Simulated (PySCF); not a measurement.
## A survey of 33S NMR shifts

[PySCF: PBE0/pcSseg-1 with gauge-including orbitals; structure optimised with GFN2-xTB; no solvent; one computed conformer; rapidly exchanging positions averaged; no relativistic terms]

Shieldings were converted by a linear fit to measured shifts: 33S (scatter 33.3 ppm rms vs sulfate, solution or neat liquid). Occasional misses reach two or three times the rms, and more in compound classes unlike the fitted ones.

Question: Give the 33S shifts of `OC[C@H]1CSC1=S`.

Answer: 
```json
{"compound": "[OH:1][CH2:2][C@H:3]1[CH2:4][S:5][C:6]1=[S:7]", "environment": "S7: thione sulfur", "δ (ppm)": "380"}
{"compound": "[OH:1][CH2:2][C@H:3]1[CH2:4][S:5][C:6]1=[S:7]", "environment": "S5: sulfide sulfur", "δ (ppm)": "41"}
```

Question: Order these by 33S shift, lowest first.
A. C=CSC
B. CC(C)=S
C. CC[Si@]1([SiH3])[SiH2][SiH2]S1
D. C#C[SiH2]SCC

Answer: C (-500 ppm, sulfur bonded to 2 Si, in a 4-membered ring), D (-437 ppm, sulfur bonded to C, Si), A (-294 ppm, sulfide sulfur), B (644 ppm, thione sulfur).

Time and hardware: 5 timed runs behind this (PBE0/pcSseg-1 NMR shielding; inputs of 10 to 19 atoms) needed 6.6 to 71 s of wall time each (median 18 s), on one thread of various Arm Neoverse and Intel Xeon processors (where recorded). Some hosts were shared, so the times are rough.
